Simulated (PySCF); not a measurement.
Electron correlation in Po⁺ (polonium, charge +1)

[Xe] 4f14 5d10 6s1 6p3 7s1, high-spin 6S determinant (an excited configuration). Computed with PySCF 2.14 in aug-cc-pVQZ-PP with ECP60MDF (7s7p5d3f2g, 92 functions), with scalar relativity through the core potential. Frozen: 5s2 5p6 5d10; 5 electrons correlated.

| level | correlation energy (mhartree) |
| --- | --- |
| CCSD | -31.31 |
| (T) | -0.64 |
| CCSD(T) | -31.95 |

Diagnostics: T1 = 0.0088, D1 = 0.0271, largest double amplitude 0.021.

**Question.** Is a single reference adequate?

**Answer.** Yes, within this model without spin-orbit coupling: T1 lies below 0.03 and no double amplitude reaches 0.07.

Spin-orbit coupling is strong in this species, so the high-spin LS determinant is a model state.
